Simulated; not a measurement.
Species: Ce2+. Configuration: [Xe] 4f2. Method: Dirac Kohn-Sham, PBE, spin-unpolarised, spherical densities, point nucleus; open shells are shared between the two j in proportion to 2j + 1; computed with a radial shooting solver on a logarithmic mesh with Libxc functionals.

Normalised radial functions P(r) = r R(r) (large component), r in bohr:

```
   r/bohr * 4f7/2 (the largest magnitude, 0.895, reaches the edge; | marks zero)
 0.001511 *
    0.002 *
 0.002646 *
 0.003501 *
 0.004632 *
 0.006129 *
 0.008109 *
  0.01073 *
   0.0142 *
  0.01878 *
  0.02485 *
  0.03289 *
  0.04351 *
  0.05757 *
  0.07617 |*
   0.1008 | *
   0.1334 |    *
   0.1764 |         *
   0.2335 |                 *
   0.3089 |                            *
   0.4087 |                                        *
   0.5408 |                                                  *
   0.7155 |                                                      *
   0.9467 |                                                   *
    1.253 |                                           *
    1.657 |                                 *
    2.193 |                      *
    2.902 |             *
    3.839 |      *
     5.08 |  *
```

4f7/2: eigenvalue -12.816 eV, 0 radial nodes, <r> = 1.23 bohr, 90 % of the charge inside 2.20 bohr.

The calculation behind this took 0.16 s (wall time) on one thread (processor not recorded).
